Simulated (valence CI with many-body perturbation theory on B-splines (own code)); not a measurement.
Db100+: calculated level list

Calculated by configuration interaction combined with many-body perturbation theory (CI+MBPT): three valence electrons over a frozen Dirac-Fock core [He], a basis of 11 s, 11 p, 9 d, 7 f, 5 g, 2 h, 1 i functions for each j, with the one-electron correlation potential Σ1, the two-electron term Σ2, the three-electron term Σ3, Breit, model QED; selected CI, second order for the rest (own B-spline code, finite nucleus).

The last digits are not significant, and no measured levels were compared; by estimate large intervals hold to a few tenths of a per cent, small ones and those within an open d or f shell to about a per cent.

Levels 1 to 45 of 90, with energies above the lowest level, (2s^2 2p1/2) J=1/2. "Leading %" is the weight of the configuration and term that name the level; weights of strongly mixed levels are sums over their largest components and can fall short. In the jj column 3d3/2^4 stands for four electrons in 3d with j = 3/2. Lifetimes count E1, E2, E3, M1 and M2 decay at the calculated energies, and are blank where another channel may lead or the interval is too uncertain; long ones can be off by a factor of two.

| No. | Configuration | Term | J | E (Ry) | Leading % | Lifetime | Leading jj |
| --- | --- | --- | --- | --- | --- | --- | --- |
| 1 | 2s²2p | ²P° | 1/2 | 0.0 | 100 |  | 2s^2 2p1/2 (100 %) |
| 2 | 2s2p² | ⁴P | 1/2 | 37.0 | 46 | 16.9 ps | 2s 2p1/2^2 (100 %) |
| 3 | 2s²2p | ²P° | 3/2 | 589.7 | 99 | 194 fs | 2s^2 2p3/2 (99 %) |
| 4 | 2s2p² | ⁴P | 3/2 | 615.1 | 89 | 137 fs | 2s 2p1/2 2p3/2 (100 %) |
| 5 | 2s2p² | ²D | 5/2 | 617.9 | 66 | 10.0 ps | 2s 2p1/2 2p3/2 (100 %) |
| 6 | 2s2p² | ²D | 3/2 | 627.8 | 60 | 1.82 fs | 2s 2p1/2 2p3/2 (100 %) |
| 7 | 2s2p² | ²P | 1/2 | 628.1 | 67 | 1.74 fs | 2s 2p1/2 2p3/2 (100 %) |
| 8 | 2p³ | ²P° | 3/2 | 665.1 | 50 | 2.43 fs | 2p1/2^2 2p3/2 (99 %) |
| 9 | 2s2p² | ⁴P | 5/2 | 1206.6 | 66 | 7.30 fs | 2s 2p3/2^2 (100 %) |
| 10 | 2s2p² | ²S | 1/2 | 1220.2 | 67 | 2.27 fs | 2s 2p3/2^2 (100 %) |
| 11 | 2s2p² | ²P | 3/2 | 1220.3 | 57 | 1.17 fs | 2s 2p3/2^2 (100 %) |
| 12 | 2p³ | ⁴S° | 3/2 | 1248.2 | 56 | 1.19 fs | 2p1/2 2p3/2^2 (100 %) |
| 13 | 2p³ | ²D° | 5/2 | 1249.3 | 100 | 1.22 fs | 2p1/2 2p3/2^2 (100 %) |
| 14 | 2p³ | ²P° | 1/2 | 1257.0 | 100 | 1.16 fs | 2p1/2 2p3/2^2 (100 %) |
| 15 | 2p³ | ²P° | 3/2 | 1844.6 | 50 | 793 as | 2p3/2^3 (100 %) |
| 16 | 2s²3s | ²S | 1/2 | 1887.7 | 98 | 528 as | 2s^2 3s (98 %) |
| 17 | 2s²3p | ²P° | 1/2 | 1898.9 | 96 | 12.4 fs | 2s^2 3p1/2 (96 %) |
| 18 | 2s2p3s | ⁴P° | 1/2 | 1911.5 | 87 | 579 as | 2s 2p1/2 3s (99 %) |
| 19 | 2s2p3s | ⁴P° | 3/2 | 1913.9 | 56 | 533 as | 2s 2p1/2 3s (100 %) |
| 20 | 2s2p3s | ²P° | 1/2 | 1918.8 | 96 | 619 as | 2s 2p1/2 3s (99 %) |
| 21 | 2s2p3p | ⁴D | 1/2 | 1920.7 | 72 | 931 as | 2s 2p1/2 3p1/2 (100 %) |
| 22 | 2s2p3p | ⁴D | 3/2 | 1923.0 | 38 | 363 as | 2s 2p1/2 3p1/2 (100 %) |
| 23 | 2s2p3p | ⁴P | 1/2 | 1930.5 | 44 | 594 as | 2s 2p1/2 3p1/2 (99 %) |
| 24 | 2p²3s | ⁴P | 1/2 | 1954.3 | 44 | 639 as | 2p1/2^2 3s (98 %) |
| 25 | 2p²3p | ²P° | 1/2 | 1962.5 | 48 | 239 as | 2p1/2^2 3p1/2 (98 %) |
| 26 | 2s²3p | ²P° | 3/2 | 2073.3 | 99 | 7.93 fs | 2s^2 3p3/2 (99 %) |
| 27 | 2s²3d | ²D | 3/2 | 2079.4 | 98 | 117 as | 2s^2 3d3/2 (98 %) |
| 28 | 2s2p3p | ⁴P | 3/2 | 2097.0 | 32 | 1.95 fs | 2s 2p1/2 3p3/2 (100 %) |
| 29 | 2s2p3p | ²D | 5/2 | 2099.6 | 43 | 8.91 fs | 2s 2p1/2 3p3/2 (100 %) |
| 30 | 2s2p3p | ²D | 3/2 | 2100.4 | 42 | 902 as | 2s 2p1/2 3p3/2 (100 %) |
| 31 | 2s2p3p | ²P | 1/2 | 2100.8 | 45 | 535 as | 2s 2p1/2 3p3/2 (100 %) |
| 32 | 2s2p3d | ⁴F° | 3/2 | 2102.2 | 65 | 410 as | 2s 2p1/2 3d3/2 (100 %) |
| 33 | 2s2p3d | ²F° | 5/2 | 2104.8 | 39 | 774 as | 2s 2p1/2 3d3/2 (100 %) |
| 34 | 2s2p3d | ²P° | 3/2 | 2106.3 | 30 | 103 as | 2s 2p1/2 3d3/2 (100 %) |
| 35 | 2s2p3d | ⁴D° | 1/2 | 2106.7 | 51 | 95.2 as | 2s 2p1/2 3d3/2 (100 %) |
| 36 | 2s²3d | ²D | 5/2 | 2118.1 | 98 | 148 as | 2s^2 3d5/2 (98 %) |
| 37 | 2p²3p | ²P° | 3/2 | 2138.1 | 35 | 730 as | 2p1/2^2 3p3/2 (95 %) |
| 38 | 2s2p3d | ⁴P° | 5/2 | 2141.2 | 32 | 148 as | 2s 2p1/2 3d5/2 (100 %) |
| 39 | 2p²3d | ²D | 3/2 | 2143.1 | 44 | 726 as | 2p1/2^2 3d3/2 (98 %) |
| 40 | 2s2p3d | ²F° | 7/2 | 2143.7 | 43 | 149 as | 2s 2p1/2 3d5/2 (100 %) |
| 41 | 2s2p3d | ²F° | 5/2 | 2144.9 | 43 | 147 as | 2s 2p1/2 3d5/2 (100 %) |
| 42 | 2s2p3d | ²P° | 3/2 | 2145.6 | 38 | 150 as | 2s 2p1/2 3d5/2 (96 %) |
| 43 | 2p²3d | ²D | 5/2 | 2182.3 | 38 | 148 as | 2p1/2^2 3d5/2 (99 %) |
| 44 | 2s2p3s | ⁴P° | 5/2 | 2503.7 | 100 | 816 as | 2s 2p3/2 3s (100 %) |
| 45 | 2s2p3s | ²P° | 3/2 | 2507.4 | 73 | 451 as | 2s 2p3/2 3s (100 %) |

The ionisation energy to 2s² ¹S0 of the next ion comes out as 44514 eV (NIST: 44500 ± 500 eV (theoretical)). All 90 levels together are meant to be complete up to 2650.9 Ry.

Cost: the calculation behind this took 1.7 min on one thread of Arm Neoverse V1. The host was shared with other jobs.
